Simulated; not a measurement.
The numbers below are computed, except where a source is named.
Cf, 98 electrons, occupied as [Rn] 5f9 7s2 7p1 (not the ground configuration). Level of theory: Dirac Kohn-Sham, PBE, spin-unpolarised, spherical densities, finite nucleus; open shells fill j = l - 1/2 first; Fermi nuclear charge, rms radius 5.84 fm (estimated from 0.836 A^(1/3) + 0.57 fm) (a radial shooting solver on a logarithmic mesh with Libxc functionals).

Radial electron density D(r) = 4 pi r^2 rho(r):

| r (bohr) | D(r) (e/bohr) |
|---|---|
| 0.001949 | 69.26 |
| 0.002728 | 95.27 |
| 0.003787 | 122.6 |
| 0.005299 | 146.6 |
| 0.007415 | 157.9 |
| 0.01038 | 152.1 |
| 0.0144 | 139.2 |
| 0.02016 | 142.8 |
| 0.02821 | 173.4 |
| 0.03947 | 192.5 |
| 0.05479 | 168.2 |
| 0.07667 | 161.8 |
| 0.1073 | 190.0 |
| 0.1501 | 146.7 |
| 0.2084 | 125.5 |
| 0.2916 | 135.4 |
| 0.4081 | 70.79 |
| 0.5711 | 48.45 |
| 0.7928 | 37.44 |
| 1.109 | 20.42 |
| 1.552 | 10.28 |
| 2.172 | 3.512 |
| 3.016 | 1.402 |
| 4.22 | 0.7636 |
| 5.905 | 0.2464 |
| 8.263 | 0.03933 |
| 11.47 | 0.002991 |

D(r) has 4 maxima, at r = 0.00778, 0.0382, 0.108, 0.263 bohr, and minima at 0.0165, 0.0675, 0.189 bohr, inside which lie 2.11, 10.81, 30.25 electrons.

Timing: the calculation behind this took 0.23 s of wall time on one thread (processor not recorded).
